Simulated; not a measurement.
The numbers below are computed, except where a source is named.
All-electron atom: Fm85+ in [Ne] 3s2 3p3.

Level of theory: Dirac Kohn-Sham, LDA (Slater exchange, Perdew-Wang correlation), spin-unpolarised, spherical densities, finite nucleus; open shells fill j = l - 1/2 first; Fermi nuclear charge, rms radius 5.89 fm (estimated from 0.836 A^(1/3) + 0.57 fm) (a radial shooting solver on a logarithmic mesh with Libxc functionals).

Energy parts (eV):
total: -673939.51
kinetic: 931553.21
electron-nucleus: -1649090.35
Hartree: 50012.50
exchange-correlation: -6414.87

Orbitals (lengths in bohr, moments of r in powers of bohr; <r^-3> diverges for s and p1/2; r(max) is where P^2 peaks):
orbital  occ.  eigenvalue (eV)       <r^4>  <r^-3>    r(max)  <1/r>
1s1/2       2        -150534.4   1.242e-07       -  0.006927  143.3
2s1/2       2        -35579.30  0.00001540       -   0.04238  37.36
2p1/2       2        -34831.88   8.467e-06       -   0.02936  37.38
2p3/2       4        -28873.80  0.00001828   49250   0.03925  25.39
3s1/2       2        -14224.64   0.0004371       -    0.1162  14.43
3p1/2       2        -13947.60   0.0003508       -    0.1063  14.36
3p3/2       1        -12318.55   0.0005794   15020    0.1236  11.04
3d3/2       0        -11980.77   0.0003247    2772   0.09282  10.88
3d5/2       0        -11642.57   0.0003732    2026   0.09728  10.27
4s1/2       0        -7510.010    0.005001       -    0.2333  7.389

The highest occupied level is 3p3/2 at -12318.5 eV. Summed over all electrons, <r^2> = 0.1060 bohr^2, which gives a Langevin (diamagnetic) susceptibility term of -0.084 x 10^-6 cm^3/mol. The electron density at the nucleus is 1.205e+07 e/bohr^3. For comparison, the ionisation energy in NIST's Atomic Spectra Database is 12390 eV (theoretical). In exact Kohn-Sham theory the highest level is minus the ionisation energy, but local and semilocal functionals leave it too shallow, through self-interaction and a potential that decays too fast; potentials with the right tail come closer.

Beside tabulated values, note that spin-unpolarised runs miss the spin-polarisation part of the exchange energy of open shells.

The run behind this needed 0.05 s on one thread (processor not recorded).
